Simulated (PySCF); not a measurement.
**Orbital levels and atomic charges**

System: [C6H8CaF4O4]2+ (cation solvate), SMILES COC(=O)C(F)F.COC(=O)C(F)F.[Ca+2].

Cartesian coordinates (Å):
```
  1 C    -3.8559    2.6320    0.7082
  2 O    -2.4545    2.9497    0.8119
  3 C    -1.5574    2.0682    0.6887
  4 O    -1.6749    0.8636    0.4655
  5 C    -0.0913    2.5444    0.8482
  6 F     0.5563    2.0783   -0.2646
  7 F     0.4372    1.7449    1.8352
  8 C     3.3730   -2.5825   -2.0611
  9 O     2.3548   -2.9337   -1.1042
 10 C     1.6028   -2.0679   -0.5736
 11 O     1.5766   -0.8493   -0.7424
 12 C     0.5545   -2.5915    0.4416
 13 F    -0.6394   -2.0760    0.0111
 14 F     0.7742   -1.8672    1.5900
 15 Ca    0.1673   -0.0212    0.4887
 16 H    -4.0215    1.5542    0.6718
 17 H    -4.2408    3.1162   -0.1923
 18 H    -4.3419    3.0788    1.5776
 19 H     0.1389    3.6075    1.0306
 20 H     3.4809   -1.5007   -2.1529
 21 H     3.0902   -3.0310   -3.0165
 22 H     4.3005   -3.0464   -1.7189
 23 H     0.4705   -3.6704    0.6572
```

Method: CAM-B3LYP/def2-SVP, gas phase, PySCF, fitting set def2-universal-JFIT up to Ne and JKFIT beyond, grid level 1.

Tight-binding distances from s-block cations to their ligands are unreliable.

Q: Give the orbital energies near the gap.

A: 
```csv
orbital,eV
HOMO-4,-19.46
HOMO-3,-19.43
HOMO-2,-19.16
HOMO-1,-18.70
HOMO,-18.68
LUMO,-8.40
LUMO+1,-8.31
LUMO+2,-6.78
LUMO+3,-5.50
```

Q: Give the partial charges of the non-hydrogen atoms.

A: 
| atom | Mulliken | IAO | Hirshfeld |
| --- | --- | --- | --- |
| C1 | 0.11 | -0.21 | 0.02 |
| O2 | -0.16 | -0.21 | 0.00 |
| C3 | 0.32 | 0.53 | 0.27 |
| O4 | -0.35 | -0.62 | -0.21 |
| C5 | 0.41 | 0.39 | 0.21 |
| F6 | -0.18 | -0.30 | 0.00 |
| F7 | -0.20 | -0.31 | 0.00 |
| C8 | 0.11 | -0.21 | 0.02 |
| O9 | -0.16 | -0.21 | 0.00 |
| C10 | 0.32 | 0.53 | 0.27 |
| O11 | -0.35 | -0.62 | -0.21 |
| C12 | 0.41 | 0.39 | 0.21 |
| F13 | -0.18 | -0.30 | 0.00 |
| F14 | -0.20 | -0.31 | 0.00 |
| Ca15 | 1.07 | 1.78 | 0.59 |

Run time: the TDDFT CAM-B3LYP/def2-SVP run behind this (23 atoms in its input) took 2.3 min of wall time on one thread of Arm Neoverse N1, with a peak memory of 0.64 GiB. The host was shared with other jobs, which can slow a run.
